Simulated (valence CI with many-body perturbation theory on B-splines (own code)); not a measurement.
Rn XXIV: one-electron terms

Computed by configuration interaction combined with many-body perturbation theory (CI+MBPT): three valence electrons over a frozen Dirac-Fock core [Kr] 4d10 4f14, radial functions for each j: 11 s, 11 p, 10 d, 8 f, 5 g, 2 h, with the one-electron correlation potential Σ1, the two-electron term Σ2, the three-electron term Σ3, Breit, model QED; selected CI, second order for the rest, scaled by the run's own slope (own B-spline code, finite nucleus).

No measured levels were compared; by estimate levels hold to about 250 cm⁻¹ or 0.2 % of their energy and the worst to 1 %, as in measured heavy ions of charge 2 to 7. The list stops below the first excitations out of the core.

These are the spectroscopic orbitals of the CI (the correlating ones are not listed), shaped by the core and the other valence electrons. h is the expectation value of the core's Dirac-Fock operator, without the valence repulsion; Σ1 is computed up to l = 3 at one energy for each symmetry, that of its lowest orbital but kept below the first core excitation, so for empty shells it is not the orbital's own correlation shift; Breit and QED include the response of the core.

| Orbital | h (hartree) | Σ1 (cm⁻¹) | Breit (cm⁻¹) | QED (cm⁻¹) | ⟨r⟩ (bohr) |
| --- | --- | --- | --- | --- | --- |
| 5s1/2 | -28.505 | -24324 | 5257 | 4458 | 0.7132 |
| 6s1/2 | -16.861 | -7763 | 2259 | 1908 | 1.205 |
| 7s1/2 | -11.204 | -3612 | 1167 | 1000 | 1.821 |
| 8s1/2 | -7.9964 | -2025 | 693 | 595 | 2.559 |
| 9s1/2 | -5.9962 | -1261 | 446 | 383 | 3.421 |
| 10s1/2 | -4.6638 | -842 | 304 | 261 | 4.409 |
| 5p1/2 | -26.443 | -23475 | 7991 | 362 | 0.7355 |
| 6p1/2 | -15.869 | -7544 | 3435 | 153 | 1.251 |
| 7p1/2 | -10.654 | -3620 | 1825 | 82.5 | 1.884 |
| 8p1/2 | -7.6588 | -2061 | 1100 | 49.8 | 2.641 |
| 9p1/2 | -5.7745 | -1297 | 715 | 32.4 | 3.523 |
| 10p1/2 | -4.5105 | -873 | 491 | 22.3 | 4.530 |
| 5p3/2 | -24.767 | -18659 | 4112 | 630 | 0.7884 |
| 6p3/2 | -15.105 | -6399 | 1832 | 279 | 1.317 |
| 7p3/2 | -10.233 | -3153 | 1120 | 153 | 1.964 |
| 8p3/2 | -7.4022 | -1822 | 683 | 93.1 | 2.735 |
| 9p3/2 | -5.6062 | -1158 | 447 | 61.0 | 3.630 |
| 10p3/2 | -4.3941 | -785 | 309 | 42.1 | 4.651 |
| 5d3/2 | -21.52 | -14921 | 2742 | -182 | 0.8406 |
| 6d3/2 | -13.506 | -5624 | 1296 | -85.4 | 1.407 |
| 7d3/2 | -9.3246 | -2919 | 734 | -48.2 | 2.090 |
| 8d3/2 | -6.8359 | -1741 | 458 | -30.0 | 2.898 |
| 9d3/2 | -5.2294 | -1130 | 305 | -19.9 | 3.830 |
| 5d5/2 | -21.208 | -14068 | 1705 | -26.6 | 0.8550 |
| 6d5/2 | -13.355 | -5381 | 804 | -12.8 | 1.424 |
| 7d5/2 | -9.2385 | -2806 | 466 | -7.2 | 2.111 |
| 8d5/2 | -6.782 | -1678 | 290 | -4.4 | 2.922 |
| 9d5/2 | -5.1933 | -1091 | 193 | -2.9 | 3.858 |
| 5f5/2 | -17.306 | -9934 | 534 | -130 | 0.9462 |
| 6f5/2 | -11.419 | -4525 | 298 | -68.5 | 1.564 |
| 7f5/2 | -8.1245 | -2533 | 181 | -40.7 | 2.302 |
| 8f5/2 | -6.0796 | -1578 | 118 | -26.2 | 3.165 |
| 5f7/2 | -17.233 | -9709 | 99 | -79.7 | 0.9513 |
| 6f7/2 | -11.381 | -4429 | 55.1 | -42.3 | 1.570 |
| 7f7/2 | -8.1019 | -2478 | 34.4 | -25.2 | 2.309 |
| 8f7/2 | -6.0651 | -1543 | 22.3 | -16.2 | 3.173 |
| 5g7/2 | -13.927 |  | 48.8 | -7.2 | 1.048 |
| 6g7/2 | -9.7165 |  | 29.5 | -8.0 | 1.705 |
| 7g7/2 | -7.1299 |  | 16.7 | -6.4 | 2.492 |
| 5g9/2 | -13.926 |  | -50.7 | -0.2 | 1.048 |
| 6g9/2 | -9.7146 |  | -50.1 | -3.2 | 1.706 |
| 7g9/2 | -7.128 |  | -38.2 | -3.1 | 2.493 |
| 6h9/2 | -9.3601 |  |  |  | 1.611 |
| 6h11/2 | -9.3586 |  |  |  | 1.612 |

Among the shells of the start configuration 5s2 5p1, Σ1 is largest in size for 5s1/2, where it is 0.39 % of h.

Lowest root of each symmetry, sizes in configuration state functions:

| J | Parity | Roots | Reference | Variational | Second order | Change by selected CI (cm⁻¹) | Change by second order (cm⁻¹) |
| --- | --- | --- | --- | --- | --- | --- | --- |
| 1/2 | even | 2 | 89 | 3730 | 9356 | -1594 | -1 |
| 3/2 | even | 3 | 144 | 6695 | 25889 | -691 | -2 |
| 5/2 | even | 2 | 158 | 6809 | 25108 | -1173 | -4 |
| 1/2 | odd | 1 | 75 | 2085 | 9027 | -1907 | -2 |
| 3/2 | odd | 1 | 123 | 3133 | 16181 | -1783 | -4 |

Cost: the calculation behind this took 1.8 min of wall time on one thread of Arm Neoverse V1. The host was shared, so the time is rough.
